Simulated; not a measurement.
Reaction (redistribution): `[GeH3][C]#[C][GeH3]` + `CO[Si](C)(O)F` → `CO[Si](C)(F)[GeH3]` + `OC#[C][GeH3]`

Gas-phase electronic energies from the program, PBE0-D4/def2-TZVP geometries. CBS: MP2 limit from def2 TZ/QZ plus the TZ coupled-cluster correction, frozen cores. DFT in def2-TZVPP. B3LYP here is the variant with VWN-RPA as its local correlation; programs differ in this. For Ge outer-core shells are correlated without core-valence functions, which leaves a few kJ/mol of doubt a bond. Scalar relativity is left out up to krypton. Each species was taken in one conformer, which may not be the lowest.

```csv
level,ΔE (eV),difference from CCSD(T)/CBS
PBE-D4,1.87,-0.49
r2SCAN-D4,2.15,-0.21
PBE0-D4,2.01,-0.35
B3LYP-D4,2.15,-0.21
ωB97X-V,2.18,-0.18
B2PLYP,2.31,-0.05
PBE,1.89,-0.47
B3LYP,2.17,-0.19
MP2/def2-TZVPP,2.48,0.12
SCS-MP2/def2-TZVPP,2.49,0.13
CCSD(T)/def2-TZVPP,2.38,0.02
HF/def2-QZVPP,2.54,0.18
MP2/def2-QZVPP,2.47,0.11
SCS-MP2/def2-QZVPP,2.49,0.13
MP2/CBS(def2),2.46,0.10
CCSD/CBS(def2),2.39,0.03
CCSD(T)/CBS,2.36,0
```

Largest T1 diagnostic among the species: 0.013.

In def2-TZVPP, CCSD(T) changes the Hartree–Fock value by −0.15 eV (the triples alone add −0.03 eV) and MP2 changes it by −0.05 eV. From PBE to PBE0 (25 % exact exchange), in def2-TZVPP and without D4, ΔE moves by +0.14 eV.

CCSD(T)/CBS has its own doubt, a few kJ/mol and more with outer-core shells, so smaller differences from it don't rank the levels.

Wall times of runs on species here (8 to 15 atoms): PBE-D4/def2-TZVPP single point (4 runs), 2.2 to 14 s each on 2 to 4 threads, plus one NVIDIA H100 GPU for 2 of the runs; PBE0-D4/def2-TZVP vibrational analysis (3 runs), 2.1 to 4.8 min each on 2 to 4 threads, plus one NVIDIA H100 GPU for one of the runs. They ran on AMD EPYC 7R13 or Arm Neoverse V2. The hosts and some GPUs were shared, and the program was a development build.
